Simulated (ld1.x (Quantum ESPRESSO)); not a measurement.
**mendelevium, TM: configuration errors across variants**

ld1.x (Quantum ESPRESSO) 7.5 input, shortened:

```
&input
   title='Md', zed=101., rel=1, dft='PBE', iswitch=3,
   config='[Rn] 5f13 6d0 7s2 7p0'
 /
 &inputp
   pseudotype=2, tm=.true., lloc=-2, rcloc=2.20,
   nlcc=.false.
 /
4
6S  1  0   2.00   0.00  1.55  1.55  0.0
6P  2  1   6.00   0.00  2.75  2.75  0.0
5D  3  2  10.00   0.00  1.25  1.25  0.0
5F  4  3  13.00   0.00  1.15  1.15  0.0
 &test
   configts(1)='5d10 5f13 6s2 6p6 6d0 7s2 7p0'
 /
```

Occupied shells without a wave of their own: 7s. They enter only through the test configuration that unscreens the potential.

All-electron excitation energies from the reference (eV): (1) 5d10 5f13 6s2 6p6 6d0 7s1 7p0 6.809; (2) 5d10 5f13 6s2 6p6 6d0 7s0 7p0 19.594; (3) 5d10 5f12 6s2 6p6 6d0 7s0 7p0 47.549; (4) 5d10 5f13 6s2 6p6 6d0 7s0 7p1 11.429; (5) 5d10 5f13 6s2 6p6 6d1 7s0 7p0 10.427; (6) 5d10 5f13 6s2 6p6 6d0 7s0 7p2 7.276; (7) 5d10 5f11 6s2 6p6 6d0 7s0 7p0 91.759.

For the base: The 7s level has no wave, so the channel is fitted at the deeper level alone: the likely source of the large errors.

2 further variants failed, have other tests or too few solved ones, and are left out.

The file “base” misses its own reference levels by 0.3 eV. The file “local potential all-electron potential smoothed inside 1.32 bohr (lloc = -2)” misses its own reference levels by 0.3 eV. The file “local potential all-electron potential smoothed inside 2.08 bohr (lloc = -2)” misses its own reference levels by 0.7 eV. The file “local potential all-electron potential smoothed inside 2.68 bohr (lloc = -2)” misses its own reference levels by 0.4 eV. The file “local potential all-electron potential smoothed inside 3.00 bohr (lloc = -2)” misses its own reference levels by 0.8 eV. The file “local potential all-electron potential smoothed inside 3.20 bohr (lloc = -2)” misses its own reference levels by 1.0 eV.

Errors AE − PS in meV (a dash: test not solved or not reliable):

```tsv
change	(1)	(2)	(3)	(4)	(5)	(6)	(7)	bound ghosts
base	-416	-1131	-1855	-866	-2731	-703	-2668	none
local potential all-electron potential smoothed inside 1.32 bohr (lloc = -2)	-470	-1267	-1900	-902	-1367	-705	-2297	none
local potential all-electron potential smoothed inside 1.58 bohr (lloc = -2)	+96	+251	+510	+302	-697	+292	+985	none
local potential all-electron potential smoothed inside 2.08 bohr (lloc = -2)	-1033	-2796	-4506	-2229	-3902	-1859	-6350	none
local potential all-electron potential smoothed inside 2.44 bohr (lloc = -2)	+173	+426	+528	+370	-1773	+320	+497	none
local potential all-electron potential smoothed inside 2.68 bohr (lloc = -2)	+604	+1552	+2189	+1235	-1109	+1017	+2608	none
local potential all-electron potential smoothed inside 3.00 bohr (lloc = -2)	+1127	+2917	+4166	+2249	-263	+1810	+5080	none
local potential all-electron potential smoothed inside 3.20 bohr (lloc = -2)	+1364	+3536	+5062	+2697	+138	+2153	+6197	none
```

**Question.** Give the same row for: local potential all-electron potential smoothed inside 2.26 bohr (lloc = -2).

**Answer.** -233, -643, -1095, -474, -2417, -375, -1640; bound ghosts: none.

Cost: 9 timed runs behind this took 2.2 to 2.5 s of wall time each (median 2.4 s), on one thread (processor not recorded).
